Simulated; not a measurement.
Species: C₃H₃NO, SMILES `c1cocn1` with one electron removed (charge 1, multiplicity 2).

Q: Give a relaxed geometry from PBE-D3(BJ)/def2-TZVP.

A: the end point of this relaxation (outside a Z-matrix the atoms follow the SMILES, hydrogens last).
Z-matrix (Å, degrees):
```
C
O 1 1.3244
H 1 1.0907 2 118.33
C 2 1.3981 1 104.46 3 -180.00
N 4 1.3212 2 113.84 1 0.00
C 5 1.3398 4 105.35 2 0.00
H 6 1.0901 5 123.75 4 179.99
H 4 1.0904 5 129.51 6 180.00
```
